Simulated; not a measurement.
`CBBC` + `O[SiH2][SiH3]` → `CBO[SiH2][SiH3]` + `BC`  (cleavage of the B–B bond)

Program: an electronic-structure code. Geometries: PBE0-D4/def2-TZVP. ΔE: electronic, gas phase. CBS: MP2 limit from def2 TZ/QZ plus the TZ coupled-cluster correction, frozen cores. This one scheme is used for every species. DFT in def2-TZVPP. B3LYP here is the variant with VWN-RPA as its local correlation; programs differ in this. HSE06 is defined as in plane-wave codes. One conformer a species, not always the lowest.

`CBBC`:

Z-matrix (Å, degrees):
```
C
B 1 1.564
H 1 1.091 2 116.3
H 1 1.094 2 112.7 3 127.7
H 1 1.101 2 105.2 3 -118.5
B 2 1.650 1 126.7 3 12.7
H 2 1.209 1 116.1 3 -168.7
C 6 1.564 2 126.7 1 85.4
H 6 1.209 2 117.1 1 -93.2
H 8 1.101 6 105.2 2 -105.8
H 8 1.094 6 112.8 2 140.4
H 8 1.091 6 116.3 2 12.7
```

`O[SiH2][SiH3]`:

Cartesian coordinates in Å:
```
O 1.384 -1.236 0.921
Si 0.537 0.183 0.854
Si -0.778 0.351 -1.083
H 0.884 -2.053 0.902
H -0.352 0.340 2.043
H 1.561 1.257 0.887
H -1.556 1.620 -1.062
H -1.740 -0.785 -1.149
H 0.060 0.323 -2.312
```

`CBO[SiH2][SiH3]`:

Cartesian coordinates in Å:
```
C 0.102 -1.409 -1.516
B 0.941 -1.573 -0.205
O 0.660 -0.928 0.954
Si -0.523 0.138 1.419
Si -0.181 2.249 0.458
H -0.788 -0.781 -1.431
H -0.203 -2.393 -1.890
H 0.742 -0.989 -2.301
H 1.905 -2.293 -0.184
H -1.867 -0.383 1.043
H -0.453 0.223 2.900
H -0.262 2.166 -1.025
H 1.155 2.784 0.833
H -1.230 3.188 0.943
```

`BC`:

Cartesian coordinates in Å:
```
B 0.827 0.038 0.296
C -0.609 -0.092 -0.268
H 1.135 -0.496 1.324
H 1.642 0.729 -0.246
H -1.145 -0.996 0.027
H -1.148 0.745 0.210
H -0.702 0.072 -1.343
```

```
             level  ΔE (kJ/mol)  difference from CCSD(T)/CBS
       LDA (SPW92)       -142.0                         11.2
            PBE-D4       -137.6                         15.6
         revPBE-D4       -138.3                         14.9
           BLYP-D4       -150.6                          2.6
         r2SCAN-D4       -146.7                          6.5
            B97M-V       -144.7                          8.5
          B3LYP-D4       -154.3                         -1.1
        r2SCANh-D4       -148.3                          4.9
        r2SCAN0-D4       -150.6                          2.6
          HSE06-D4       -143.2                         10.0
          BHLYP-D4       -161.8                         -8.6
      CAM-B3LYP-D4       -158.1                         -4.9
           ωB97X-V       -151.1                          2.1
           ωB97M-V       -154.7                         -1.5
            B2PLYP       -154.4                         -1.2
          PBE-QIDH       -151.2                          2.0
               PBE       -133.8                         19.4
              BLYP       -143.0                         10.2
              PBE0       -139.8                         13.4
             B3LYP       -148.2                          5.0
           r2SCAN0       -149.2                          4.0
             HSE06       -139.8                         13.4
             BHLYP       -156.5                         -3.3
         CAM-B3LYP       -154.3                         -1.1
           LC-ωPBE       -144.5                          8.7
RPA@PBE/def2-TZVPP       -158.1                         -4.9
       HF/def2-SVP       -177.1                        -23.9
      MP2/def2-SVP       -179.0                        -25.8
     CCSD/def2-SVP       -173.7                        -20.5
  CCSD(T)/def2-SVP       -174.9                        -21.7
     HF/def2-TZVPP       -164.6                        -11.4
    MP2/def2-TZVPP       -160.4                         -7.2
SCS-MP2/def2-TZVPP       -161.0                         -7.8
   CCSD/def2-TZVPP       -155.6                         -2.4
CCSD(T)/def2-TZVPP       -155.9                         -2.7
     HF/def2-QZVPP       -165.2                        -12.0
    MP2/def2-QZVPP       -159.0                         -5.8
SCS-MP2/def2-QZVPP       -159.6                         -6.4
     MP2/CBS(def2)       -157.6                         -4.4
    CCSD/CBS(def2)       -152.9                          0.3
       CCSD(T)/CBS       -153.2                            0
```

(1) What do rigid-rotor, harmonic-oscillator terms from PBE0-D4/def2-TZVP frequencies (298.15 K, 1 bar) make of the CCSD(T)/CBS value? (Best estimate.)

Largest T1 diagnostic among the species: 0.013.

## Answers

(1) Computed: ΔZPE = -0.5 kJ/mol, ΔH = -154.0 kJ/mol, ΔS = -3 J/(mol·K), ΔG = -152.9 kJ/mol. Modes under 50 cm⁻¹ make the entropy rough.

At CCSD(T), def2-SVP lies −21.7 kJ/mol from the extrapolated value and def2-TZVPP −2.7 kJ/mol. In def2-TZVPP, CCSD(T) changes the Hartree–Fock value by +8.7 kJ/mol (the triples alone add −0.3 kJ/mol) and MP2 changes it by +4.3 kJ/mol. From PBE to PBE0 (25 % exact exchange), in def2-TZVPP and without D4, ΔE moves by −6.1 kJ/mol.

CCSD(T)/CBS has its own doubt, a few kJ/mol and more with outer-core shells, so smaller differences from it don't rank the levels.

Wall times of runs on species here (7 to 14 atoms): revPBE-D4/def2-TZVPP single point (4 runs), 1.2 to 3 s each on 2 to 4 threads; BHLYP-D4/def2-TZVPP single point (4 runs), 1.4 to 5.5 s each on 2 to 4 threads; r2SCANh-D4/def2-TZVPP single point (4 runs), 2.1 to 8.5 s each on 2 to 4 threads; r2SCAN-D4/def2-TZVPP single point (4 runs), 1.9 to 7 s each on 2 to 4 threads; wB97M-V/def2-TZVPP single point (4 runs), 3.8 to 20 s each on 2 to 4 threads; CCSD(T)/def2-TZVPP single point (4 runs), 2.4 s to 18 min each on 2 to 4 threads, plus one NVIDIA H100 GPU for one of the runs. They ran on AMD EPYC 7R13 or Arm Neoverse V1 (where recorded). Some hosts and some GPUs were shared, so the times are rough. The program was a development build.
